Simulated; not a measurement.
The same ligand exchange along the group Mg, Zn, Cd.

Program: an electronic-structure code. Geometries: PBE0-D4/def2-TZVP. ΔE: electronic, gas phase. CCSD(T)/CBS is the MP2 limit (def2-TZVPP, def2-QZVPP) plus CCSD(T) − MP2 in def2-TZVPP, frozen cores. Functionals use def2-TZVPP. def2 core potentials past Kr. For Cd, Mg, Sn outer-core shells are correlated without core-valence functions, which leaves a few kJ/mol of doubt a bond. Scalar relativity is left out up to krypton. One conformer a species, not always the lowest.

| reaction | ωB97X-V (kJ/mol) | CCSD(T)/CBS(def2) (kJ/mol) |
| --- | --- | --- |
| `[NH2][Mg][O][SiH3]` + `[OH][SnH]([F])[F]` → `[F][SnH]([F])[O][SiH3]` + `[NH2][Mg][OH]` | 24 | 25 |
| `[NH2][Zn][O][SiH3]` + `[OH][SnH]([F])[F]` → `[F][SnH]([F])[O][SiH3]` + `[NH2][Zn][OH]` | 12 | 9 |
| `[NH2][Cd][O][SiH3]` + `[OH][SnH]([F])[F]` → `[F][SnH]([F])[O][SiH3]` + `[NH2][Cd][OH]` | 13 | 8 |

Largest T1 diagnostic: 0.017, for `[NH2][Zn][OH]`.

Wall-clock times of runs on species here: CCSD(T)/def2-TZVPP single point (6 runs), 5 s to 2.5 min each. They ran on 2 to 4 threads of AMD EPYC 7R13 or Intel Xeon Platinum 8259CL (where recorded), plus one NVIDIA H100 GPU for one of the runs. Some shared hosts and GPUs; development build.
